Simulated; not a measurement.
Reaction (redistribution): `C[SiH2][BH][ZnH]` + `BC([SiH3])Cl` → `B[CH]([SiH3])[ZnH]` + `C[SiH2]BCl`

Isolated molecules relaxed with PBE0-D4/def2-TZVP; ΔE leaves out vibrations. CBS: MP2 limit from def2 TZ/QZ plus the TZ coupled-cluster correction, frozen cores. DFT in def2-TZVPP. B3LYP here is the variant with VWN-RPA as its local correlation; programs differ in this. Scalar relativity is left out up to krypton. One conformer a species, not always the lowest.

| level | ΔE (kJ/mol) | difference from CCSD(T)/CBS |
| --- | --- | --- |
| PBE-D4 | -216.8 | 9.6 |
| r2SCAN-D4 | -227.0 | -0.6 |
| PBE0-D4 | -221.9 | 4.5 |
| B3LYP-D4 | -217.2 | 9.2 |
| ωB97X-V | -218.6 | 7.8 |
| ωB97M-V | -222.1 | 4.3 |
| B2PLYP | -225.4 | 1.0 |
| PBE | -216.0 | 10.4 |
| r2SCAN | -226.8 | -0.4 |
| PBE0 | -221.2 | 5.2 |
| B3LYP | -215.9 | 10.5 |
| HF/def2-TZVPP | -217.7 | 8.7 |
| MP2/def2-TZVPP | -241.7 | -15.3 |
| SCS-MP2/def2-TZVPP | -233.1 | -6.7 |
| CCSD/def2-TZVPP | -226.7 | -0.3 |
| CCSD(T)/def2-TZVPP | -229.7 | -3.3 |
| HF/def2-QZVPP | -217.9 | 8.5 |
| MP2/def2-QZVPP | -239.8 | -13.4 |
| SCS-MP2/def2-QZVPP | -231.4 | -5.0 |
| HF/CBS(def2) | -217.9 | 8.5 |
| MP2/CBS(def2) | -238.4 | -12.0 |
| CCSD/CBS(def2) | -223.4 | 3.0 |
| CCSD(T)/CBS | -226.4 | 0 |

Largest T1 diagnostic among the species: 0.014.

From PBE to PBE0 (25 % exact exchange), in def2-TZVPP and without D4, ΔE moves by −5.2 kJ/mol. In def2-TZVPP, CCSD(T) changes the Hartree–Fock value by −12.0 kJ/mol (the triples alone add −3.0 kJ/mol) and MP2 changes it by −23.9 kJ/mol.

CCSD(T)/CBS has its own doubt, a few kJ/mol, so smaller differences from it don't rank the levels.

Wall-clock times of runs on species here (10 to 11 atoms): PBE-D4/def2-TZVPP single point (4 runs), 2 to 5 s each on 2 to 4 threads; B3LYP-D4/def2-TZVPP single point (4 runs), 3.8 to 13 s each on 2 to 4 threads; MP2/def2-QZVPP single point (2 runs), 17 to 49 s each on 2 threads; PBE0-D4/def2-TZVP vibrational analysis (2 runs), 98 s to 4.4 min each on 2 threads. They ran on various Arm Neoverse and Intel Xeon processors. The hosts were shared, and the program was a development build.
